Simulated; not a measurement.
Results of a calculation; reference values are marked as such.
Species: the holmium ion Ho7+. Configuration: [Kr] 4d10 4f9 5s2 5p3. Level of theory: Dirac Kohn-Sham, LDA (Slater exchange, Perdew-Zunger correlation), spin-unpolarised, spherical densities, finite nucleus; open shells are shared between the two j in proportion to 2j + 1; Fermi nuclear charge, rms radius 5.2022 fm (a radial shooting solver on a logarithmic mesh with Libxc functionals).

Spin-orbit splittings of the eigenvalues, e(l+1/2) - e(l-1/2), with zeta = 2 splitting/(2l+1) and mean radii in bohr:

2p: occ. 6; splitting (eV) 855.9; zeta (eV) 570.6; <r> j=l-1/2 0.07293; <r> j=l+1/2 0.08009
3p: occ. 6; splitting (eV) 178.7; zeta (eV) 119.1; <r> j=l-1/2 0.2193; <r> j=l+1/2 0.2328
3d: occ. 10; splitting (eV) 39.08; zeta (eV) 15.63; <r> j=l-1/2 0.2054; <r> j=l+1/2 0.2096
4p: occ. 6; splitting (eV) 40.58; zeta (eV) 27.05; <r> j=l-1/2 0.5269; <r> j=l+1/2 0.5576
4d: occ. 10; splitting (eV) 7.435; zeta (eV) 2.974; <r> j=l-1/2 0.5849; <r> j=l+1/2 0.5955
4f: occ. 9; splitting (eV) 1.169; zeta (eV) 0.3341; <r> j=l-1/2 0.7104; <r> j=l+1/2 0.7177
5p: occ. 3; splitting (eV) 7.170; zeta (eV) 4.780; <r> j=l-1/2 1.270; <r> j=l+1/2 1.336
5d: occ. 0; splitting (eV) 1.042; zeta (eV) 0.4168; <r> j=l-1/2 1.598; <r> j=l+1/2 1.619

The run behind this took 0.21 s (wall time) on one thread (processor not recorded).
